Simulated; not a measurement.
Valence configurations of the radon ion Rn3+. Calculated with a radial shooting solver on a logarithmic mesh with Libxc functionals: Dirac Kohn-Sham, PBE, spin-unpolarised, spherical densities, finite nucleus; open shells fill j = l - 1/2 first; Fermi nuclear charge, rms radius 5.6915 fm. Energies are relative to [Hg] 6p3; eigenvalues in eV.

valence                     E (eV)  e(4f5/2)  e(4f7/2)  e(5d3/2)  e(5d5/2)  e(6p1/2)
[Hg] 6p3                     0.000   -250.34   -243.30   -78.968   -74.512   -37.609
[Xe] 4f14 5d8 6s2 6p5       90.580   -265.46   -258.40   -89.992   -85.230   -41.891
[Xe] 4f14 5d10 6s1 6p4      17.506   -252.39   -245.34   -80.811   -76.330   -38.635
[Xe] 4f13 5d10 6s2 6p4      220.98   -273.72   -266.49   -87.197   -82.372   -40.141
[Xe] 4f13 5d10 6s1 6p5      239.63   -275.72   -268.50   -88.994   -84.145   -41.126
[Xe] 4f14 5d9 6s2 6p4       43.485   -257.89   -250.84   -84.522   -79.913   -39.789
[Xe] 4f14 5d10 6s1.5 6p3.5   8.718   -251.37   -244.33   -79.896   -75.427   -38.127
[Xe] 4f12.5 5d10 6s2 6p4.5  339.48   -285.61   -278.30   -91.368   -86.358   -41.390
[Xe] 4f13 5d9.5 6s1.5 6p5   254.71   -278.55   -271.32   -90.891   -85.977   -41.698
[Xe] 4f14 5d8.5 6s1.5 6p5   75.979   -262.66   -255.60   -88.144   -83.446   -41.328

NIST lists [Hg] 6p3 as the ground configuration; this level of theory agrees among the configurations tried. The energies are those of spherical spin-averaged densities, not of single terms.

Cost: 10 timed runs behind this needed 0.19 to 0.22 s of wall time each (median 0.21 s), on one thread (processor not recorded).
